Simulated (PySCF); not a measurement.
F$_{4}$Nb, charge +1, quintet, at a GFN2-xTB geometry of the parent state (such geometries of metal compounds can be far from the true shape) (the multiplicity is a formal guess) (core potentials on Nb); B3LYP/def2-SVP in PySCF.

The PySCF input:
```python
from pyscf import gto, scf, dft

mol = gto.Mole()
mol.atom = '''
    Nb    0.00000000    0.00000000    0.00000000
    F     1.17246974    0.82655382   -1.02271078
    F     0.84174568   -1.10525698    1.08336747
    F    -1.12257521   -0.90821621   -1.00934735
    F    -0.89164022    1.18691937    0.94869067
'''
mol.basis = 'def2-svp'
mol.ecp = {'Nb': 'def2-svp'}
mol.charge = 1
mol.spin = 4
mol.verbose = 4
mol.build()

mf = dft.UKS(mol)
mf.xc = 'b3lyp'
mf.kernel()
mf.analyze()
```

What the program printed (banner, timings and long lists left out):

```
PySCF version 2.14.0

[INPUT] verbose = 4
[INPUT] num. atoms = 5
[INPUT] num. electrons = 48
[INPUT] charge = 1
[INPUT] spin (= nelec alpha-beta = 2S) = 4
[INPUT] symmetry False subgroup None
[INPUT] Mole.unit = angstrom
[INPUT] Symbol           X                Y                Z      unit          X                Y                Z       unit  Magmom
[...]
nuclear repulsion = 229.965454168111
number of shells = 35
number of NR pGTOs = 153
number of NR cGTOs = 87
basis = def2-svp
ecp = {'Nb': 'def2-svp'}

******** <class 'pyscf.dft.uks.UKS'> ********
method = UKS
initial guess = minao
damping factor = 0
level_shift factor = 0
DIIS = <class 'pyscf.scf.diis.CDIIS'>
diis_start_cycle = 1
diis_space = 8
diis_damp = 0
SCF conv_tol = 1e-09
SCF conv_tol_grad = None
SCF max_cycles = 50
direct_scf = True
direct_scf_tol = 1e-13
number electrons alpha = 26  beta = 22
XC library pyscf.dft.libxc version 7.1.2
    S. Lehtola, C. Steigemann, M. J. T. Oliveira, and M. A. L. Marques,  SoftwareX 7, 1–5 (2018)
XC functionals = b3lyp
    P. J. Stephens, F. J. Devlin, C. F. Chabalowski, and M. J. Frisch,  J. Phys. Chem. 98, 11623 (1994)
radial grids:
    Treutler-Ahlrichs [JCP 102, 346 (1995); DOI:10.1063/1.469408] (M4) radial grids

becke partition: Becke, JCP 88, 2547 (1988); DOI:10.1063/1.454033
pruning grids: <function nwchem_prune>
grids dens level: 3
symmetrized grids: False
atomic radii adjust function: <function treutler_atomic_radii_adjust>
small_rho_cutoff = 0
Set gradient conv threshold to 3.16228e-05
tot grids = 79488
init E= -449.324651275033

cycle= 1 E= -454.889859379462  delta_E= -5.57  |g|= 1.02  |ddm|= 3.03

cycle= 2 E= -453.706474958522  delta_E= 1.18  |g|= 1.62  |ddm|= 3.37

cycle= 3 E= -454.781119279839  delta_E= -1.07  |g|= 1.14  |ddm|= 3.09

cycle= 4 E= -455.255618860278  delta_E= -0.474  |g|= 0.57  |ddm|= 1.12

cycle= 5 E= -455.230772791623  delta_E= 0.0248  |g|= 0.639  |ddm|= 0.893

cycle= 6 E= -455.393217326158  delta_E= -0.162  |g|= 0.138  |ddm|= 0.567

cycle= 7 E= -455.401064376418  delta_E= -0.00785  |g|= 0.0689  |ddm|= 0.16

cycle= 8 E= -455.402878854568  delta_E= -0.00181  |g|= 0.0561  |ddm|= 0.102

cycle= 9 E= -455.403882815499  delta_E= -0.001  |g|= 0.0388  |ddm|= 0.0518

cycle= 10 E= -455.404909327752  delta_E= -0.00103  |g|= 0.0377  |ddm|= 0.0645

cycle= 11 E= -455.405653737665  delta_E= -0.000744  |g|= 0.0393  |ddm|= 0.0505

cycle= 12 E= -455.404640561705  delta_E= 0.00101  |g|= 0.0365  |ddm|= 0.0698

[...]
SCF not converged.
Total Energy =                        -455.401177705549571
[...]
spin_pop of  0 Nb 5dxz      0.13404
spin_pop of  0 Nb 5dx2-y2    0.00029
spin_pop of  0 Nb 4f-3      0.00088
spin_pop of  0 Nb 4f-2     -0.00008
spin_pop of  0 Nb 4f-1      0.00070
spin_pop of  0 Nb 4f+0      0.00019
spin_pop of  0 Nb 4f+1      0.00080
spin_pop of  0 Nb 4f+2      0.00065
spin_pop of  0 Nb 4f+3      0.00064
spin_pop of  1 F 1s       -0.00000
spin_pop of  1 F 2s        0.00270
spin_pop of  1 F 3s       -0.00005
spin_pop of  1 F 2px       0.13176
spin_pop of  1 F 2py       0.19127
spin_pop of  1 F 2pz       0.16051
spin_pop of  1 F 3px       0.00485
spin_pop of  1 F 3py       0.00404
spin_pop of  1 F 3pz       0.00564
spin_pop of  1 F 3dxy      0.00017
spin_pop of  1 F 3dyz      0.00017
spin_pop of  1 F 3dz^2     0.00013
spin_pop of  1 F 3dxz      0.00014
spin_pop of  1 F 3dx2-y2    0.00010
spin_pop of  2 F 1s       -0.00000
spin_pop of  2 F 2s        0.00273
spin_pop of  2 F 3s       -0.00009
spin_pop of  2 F 2px       0.40133
spin_pop of  2 F 2py       0.06050
spin_pop of  2 F 2pz       0.10317
spin_pop of  2 F 3px       0.00453
spin_pop of  2 F 3py       0.00577
spin_pop of  2 F 3pz       0.00553
spin_pop of  2 F 3dxy      0.00022
spin_pop of  2 F 3dyz      0.00023
spin_pop of  2 F 3dz^2     0.00013
spin_pop of  2 F 3dxz      0.00020
spin_pop of  2 F 3dx2-y2    0.00015
spin_pop of  3 F 1s       -0.00000
spin_pop of  3 F 2s        0.00279
spin_pop of  3 F 3s       -0.00003
spin_pop of  3 F 2px       0.14123
spin_pop of  3 F 2py       0.07777
spin_pop of  3 F 2pz       0.34639
spin_pop of  3 F 3px       0.00560
spin_pop of  3 F 3py       0.00414
spin_pop of  3 F 3pz       0.00598
spin_pop of  3 F 3dxy      0.00024
spin_pop of  3 F 3dyz      0.00018
spin_pop of  3 F 3dz^2     0.00023
spin_pop of  3 F 3dxz      0.00018
spin_pop of  3 F 3dx2-y2    0.00008
spin_pop of  4 F 1s       -0.00000
spin_pop of  4 F 2s        0.00293
spin_pop of  4 F 3s        0.00005
spin_pop of  4 F 2px       0.17315
spin_pop of  4 F 2py       0.27538
spin_pop of  4 F 2pz       0.11736
spin_pop of  4 F 3px       0.00419
spin_pop of  4 F 3py       0.00511
spin_pop of  4 F 3pz       0.00626
spin_pop of  4 F 3dxy      0.00016
spin_pop of  4 F 3dyz      0.00017
spin_pop of  4 F 3dz^2     0.00010
spin_pop of  4 F 3dxz      0.00028
spin_pop of  4 F 3dx2-y2    0.00021
In total            26.00000 | 22.00000

WARN: System has nonzero charge 1; the dipole moment is origin-dependent.
Location of origin: [0. 0. 0.]

Dipole moment(X, Y, Z, Debye): -0.30444, -0.20993,  0.27342
```

The run did not converge; its last values are not results.
